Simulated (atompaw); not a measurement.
**zirconium (Zr): PAW (atompaw) pseudisation with PBEsol, non-relativistic reference atom.**

Zr, PAW, made with atompaw 4.2.0.5 (PBEsol, non-relativistic). Core [Ar] 3d10, reference 4s2 4p6 4d2 5s2 5p0. Waves: 4s (bound): rc 1.50 bohr; 5s (bound): rc 0.60 bohr; 4p (bound): rc 1.45 bohr; 5p (bound, empty): rc 2.60 bohr; 4d (bound): rc 2.60 bohr; 4d channel at 0.2 Ry: rc 2.60 bohr. Local part: ultrasoft scheme with l = 3 at 1 Ry, radius 2.45 bohr. Core correction: smooth core density matched at 2.45 bohr. Augmentation charge: sinc compensation charge, radius 2.25 bohr; PAW radius 2.60 bohr; waves and projectors: custom rrkj gramschmidtortho.

(1) Does the generator finish with these settings?

## Answers

(1) No. atompaw 4.2.0.5 stopped with "atompaw: The overlap operator has at least one negative eigenvalue!": the overlap operator built from these waves and projectors is not positive definite.

The atompaw run behind this lasted 0.5 s of wall time on one thread (processor not recorded).
